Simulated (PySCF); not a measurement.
PySCF input (M06-2X/def2-TZVPD):

```python
from pyscf import gto, scf, dft

mol = gto.M(
    atom='''
    Ca   -0.00000000   -0.00000000   -0.58396168
    F     0.00000000    0.00000000    1.29769263
    ''',
    basis='def2-tzvpd',
    charge=0,
    spin=1,
    symmetry='C2v',
    verbose=4,
)

mf = dft.UKS(mol, xc='m062x').density_fit(auxbasis='def2-universal-jkfit')
mf.grids.level = 4
mf.conv_tol = 1e-9
mf.max_cycle = 100
mf.max_memory = 1500
mf.kernel()
if not mf.converged:
    mf = mf.newton()
    mf.kernel(mf.make_rdm1())
mf.analyze()
```

Output:

```
PySCF version 2.14.0

[INPUT] verbose = 4
[INPUT] num. atoms = 2
[INPUT] num. electrons = 29
[INPUT] charge = 0
[INPUT] spin (= nelec alpha-beta = 2S) = 1
[INPUT] symmetry C2v subgroup None
[INPUT] Mole.unit = angstrom
[INPUT] Symbol           X                Y                Z      unit          X                Y                Z       unit  Magmom
[INPUT]  1 Ca     0.000000000000   0.000000000000  -0.583961680000 AA    0.000000000000   0.000000000000  -1.103527642441 Bohr   0.0
[INPUT]  2 F      0.000000000000   0.000000000000   1.297692630000 AA    0.000000000000   0.000000000000   2.452283664567 Bohr   0.0

nuclear repulsion = 50.6213588008097
point group symmetry = Coov, use subgroup C2v
symmetry origin: [0.00000000e+00 0.00000000e+00 4.56140786e-09]
symmetry axis x: [1. 0. 0.]
symmetry axis y: [0. 1. 0.]
symmetry axis z: [0. 0. 1.]
num. orbitals of irrep A1 = 35
num. orbitals of irrep A2 = 7
num. orbitals of irrep B1 = 17
num. orbitals of irrep B2 = 17
number of shells = 28
number of NR pGTOs = 128
number of NR cGTOs = 76
basis = def2-tzvpd
ecp = {}

******** <class 'pyscf.df.df_jk.DFSymAdaptedUKS'> ********
method = DFSymAdaptedUKS
initial guess = minao
damping factor = 0
level_shift factor = 0
DIIS = <class 'pyscf.scf.diis.CDIIS'>
diis_start_cycle = 1
diis_space = 8
diis_damp = 0
SCF conv_tol = 1e-09
SCF conv_tol_grad = None
SCF max_cycles = 100
direct_scf = False
number electrons alpha = 15  beta = 14
XC library pyscf.dft.libxc version 7.1.2
    S. Lehtola, C. Steigemann, M. J. T. Oliveira, and M. A. L. Marques,  SoftwareX 7, 1–5 (2018)
XC functionals = m062x
    Y. Zhao and D. G. Truhlar,  Theor. Chem. Acc. 120, 215 (2008)
    Y. Zhao and D. G. Truhlar,  Theor. Chem. Acc. 120, 215 (2008)
radial grids:
    Treutler-Ahlrichs [JCP 102, 346 (1995); DOI:10.1063/1.469408] (M4) radial grids

becke partition: Becke, JCP 88, 2547 (1988); DOI:10.1063/1.454033
pruning grids: <function nwchem_prune>
grids dens level: 4
symmetrized grids: C2v
atomic radii adjust function: <function treutler_atomic_radii_adjust>
small_rho_cutoff = 0
Freeze 0 electrons in irreps []
    29 free electrons in irreps A1 A2 B1 B2
Set gradient conv threshold to 3.16228e-05
[...]
beta  HOMO (B1) = -0.431770098631981  LUMO (A1) = -0.0580239099521762
  HOMO = -0.177762535444  LUMO = -0.0580239099522  gap/eV = 3.25825
Extra cycle  E= -777.485908090571  delta_E= -6.71e-12  |g|= 1.24e-06  |ddm|= 5.22e-06
converged SCF energy = -777.485908090571  <S^2> = 0.75017314  2S+1 = 2.0001731
**** SCF Summaries ****
Total Energy =                        -777.485908090571343
Nuclear Repulsion Energy =              50.621358800809695
One-electron Energy =                -1169.427633406626910
Two-electron Energy =                  341.320366515245837
Two-electron Coulomb Energy =          387.946530798857168
DFT Exchange-Correlation Energy =      -46.626164283611352
HOMO-LUMO gap [eV] =                     3.258253959751299
Wave-function symmetry = A1
alpha occupancy for each irrep:     A1   A2   B1   B2
                                     9    0    3    3
beta  occupancy for each irrep:     A1   A2   B1   B2
                                     8    0    3    3
**** MO energy ****
alpha MO #1 (A1 #1), energy= -146.719596697418 occ= 1
alpha MO #2 (A1 #2), energy= -25.1371218336943 occ= 1
alpha MO #3 (A1 #3), energy= -15.825556766685 occ= 1
alpha MO #4 (B1 #1), energy= -12.9319512324946 occ= 1
alpha MO #5 (B2 #1), energy= -12.9319512324946 occ= 1
alpha MO #6 (A1 #4), energy= -12.9303594713126 occ= 1
alpha MO #7 (A1 #5), energy= -1.92596854417891 occ= 1
alpha MO #8 (A1 #6), energy= -1.2523255802352 occ= 1
alpha MO #9 (B1 #2), energy= -1.15731682482526 occ= 1
alpha MO #10 (B2 #2), energy= -1.15731682482526 occ= 1
alpha MO #11 (A1 #7), energy= -1.10438260420692 occ= 1
alpha MO #12 (A1 #8), energy= -0.43791540921864 occ= 1
alpha MO #13 (B1 #3), energy= -0.432304101551562 occ= 1
alpha MO #14 (B2 #3), energy= -0.432304101551566 occ= 1
alpha MO #15 (A1 #9), energy= -0.177762535443598 occ= 1
alpha MO #16 (B1 #4), energy= -0.0153672191256735 occ= 0
alpha MO #17 (B2 #4), energy= -0.0153672191256753 occ= 0
alpha MO #18 (A1 #10), energy= 0.00549407653337844 occ= 0
alpha MO #19 (A1 #11), energy= 0.0416347282762059 occ= 0
alpha MO #20 (A2 #1), energy= 0.0416347417597444 occ= 0
alpha MO #21 (A1 #12), energy= 0.0681023732207973 occ= 0
alpha MO #22 (B1 #5), energy= 0.0812624435359091 occ= 0
alpha MO #23 (B2 #5), energy= 0.0812624435359108 occ= 0
alpha MO #24 (A1 #13), energy= 0.0974043389564979 occ= 0
alpha MO #25 (B1 #6), energy= 0.130321391933025 occ= 0
alpha MO #26 (B2 #6), energy= 0.13032139193303 occ= 0
alpha MO #27 (A1 #14), energy= 0.146769522435189 occ= 0
alpha MO #28 (B1 #7), energy= 0.177185468963073 occ= 0
alpha MO #29 (B2 #7), energy= 0.177185468963076 occ= 0
alpha MO #30 (A1 #15), energy= 0.223941576063044 occ= 0
alpha MO #31 (A2 #2), energy= 0.243381252818301 occ= 0
alpha MO #32 (A1 #16), energy= 0.243381534305088 occ= 0
alpha MO #33 (B1 #8), energy= 0.266320778613238 occ= 0
alpha MO #34 (B2 #8), energy= 0.26632077861324 occ= 0
alpha MO #35 (A1 #17), energy= 0.270671943197538 occ= 0
alpha MO #36 (A1 #18), energy= 0.413820790865287 occ= 0
alpha MO #37 (A1 #19), energy= 0.557119425915566 occ= 0
alpha MO #38 (A2 #3), energy= 0.557122217450197 occ= 0
alpha MO #39 (A1 #20), energy= 0.686768742673081 occ= 0
alpha MO #40 (B1 #9), energy= 0.691304958846131 occ= 0
alpha MO #41 (B2 #9), energy= 0.691304958846132 occ= 0
alpha MO #42 (B1 #10), energy= 0.817844427192388 occ= 0
alpha MO #43 (B2 #10), energy= 0.817844427192401 occ= 0
alpha MO #44 (A1 #21), energy= 0.943937186700239 occ= 0
alpha MO #45 (B1 #11), energy= 0.96319491197835 occ= 0
alpha MO #46 (B2 #11), energy= 0.963194911978349 occ= 0
alpha MO #47 (A1 #22), energy= 1.05007083664578 occ= 0
alpha MO #48 (A1 #23), energy= 1.18740595676596 occ= 0
alpha MO #49 (A2 #4), energy= 1.41521848479998 occ= 0
alpha MO #50 (A1 #24), energy= 1.41521866447191 occ= 0
alpha MO #51 (B1 #12), energy= 1.5234271661674 occ= 0
alpha MO #52 (B2 #12), energy= 1.5234271661674 occ= 0
alpha MO #53 (A1 #25), energy= 1.54943262260389 occ= 0
alpha MO #54 (A1 #26), energy= 1.86282662723394 occ= 0
alpha MO #55 (A1 #27), energy= 2.35918814647922 occ= 0
alpha MO #56 (A2 #5), energy= 2.3592236948104 occ= 0
alpha MO #57 (B1 #13), energy= 2.40219561037618 occ= 0
alpha MO #58 (B2 #13), energy= 2.40219561037618 occ= 0
alpha MO #59 (A1 #28), energy= 2.65588601249856 occ= 0
alpha MO #60 (B1 #14), energy= 3.44871864614837 occ= 0
alpha MO #61 (B2 #14), energy= 3.44871864614839 occ= 0
alpha MO #62 (A1 #29), energy= 3.62179816784052 occ= 0
alpha MO #63 (A1 #30), energy= 4.11995136198185 occ= 0
alpha MO #64 (A2 #6), energy= 6.99392402620266 occ= 0
alpha MO #65 (A1 #31), energy= 6.99440662378451 occ= 0
alpha MO #66 (B1 #15), energy= 7.00540599932103 occ= 0
alpha MO #67 (B2 #15), energy= 7.00540599932103 occ= 0
alpha MO #68 (B1 #16), energy= 7.01185917743895 occ= 0
alpha MO #69 (B2 #16), energy= 7.01185917743894 occ= 0
alpha MO #70 (A1 #32), energy= 7.09409951207933 occ= 0
alpha MO #71 (A1 #33), energy= 8.54116321437926 occ= 0
alpha MO #72 (A2 #7), energy= 8.54161815775111 occ= 0
alpha MO #73 (B1 #17), energy= 8.57343075113817 occ= 0
alpha MO #74 (B2 #17), energy= 8.57343075113817 occ= 0
alpha MO #75 (A1 #34), energy= 8.67408416576576 occ= 0
alpha MO #76 (A1 #35), energy= 57.1666114401884 occ= 0
beta  MO #1 (A1 #1), energy= -146.717958812198 occ= 1
beta  MO #2 (A1 #2), energy= -25.1366889168086 occ= 1
beta  MO #3 (A1 #3), energy= -15.8235864882054 occ= 1
beta  MO #4 (B1 #1), energy= -12.9309543633063 occ= 1
beta  MO #5 (B2 #1), energy= -12.9309543633063 occ= 1
beta  MO #6 (A1 #4), energy= -12.9289457753802 occ= 1
beta  MO #7 (A1 #5), energy= -1.92129303273373 occ= 1
beta  MO #8 (A1 #6), energy= -1.2504685037688 occ= 1
beta  MO #9 (B1 #2), energy= -1.15742993531918 occ= 1
beta  MO #10 (B2 #2), energy= -1.15742993531919 occ= 1
beta  MO #11 (A1 #7), energy= -1.10179755755167 occ= 1
beta  MO #12 (A1 #8), energy= -0.43648158975315 occ= 1
beta  MO #13 (B1 #3), energy= -0.431770098631981 occ= 1
beta  MO #14 (B2 #3), energy= -0.431770098631985 occ= 1
beta  MO #15 (A1 #9), energy= -0.0580239099521762 occ= 0
beta  MO #16 (B1 #4), energy= 0.04182907399802 occ= 0
beta  MO #17 (B2 #4), energy= 0.0418290739980218 occ= 0
beta  MO #18 (A2 #1), energy= 0.0518120565088269 occ= 0
beta  MO #19 (A1 #10), energy= 0.0518162637862031 occ= 0
beta  MO #20 (A1 #11), energy= 0.052347889815298 occ= 0
beta  MO #21 (A1 #12), energy= 0.0805761335786851 occ= 0
beta  MO #22 (B1 #5), energy= 0.0912324534570494 occ= 0
beta  MO #23 (B2 #5), energy= 0.0912324534570512 occ= 0
beta  MO #24 (B1 #6), energy= 0.155186749634144 occ= 0
beta  MO #25 (B2 #6), energy= 0.155186749634145 occ= 0
beta  MO #26 (A1 #13), energy= 0.164804183558788 occ= 0
```
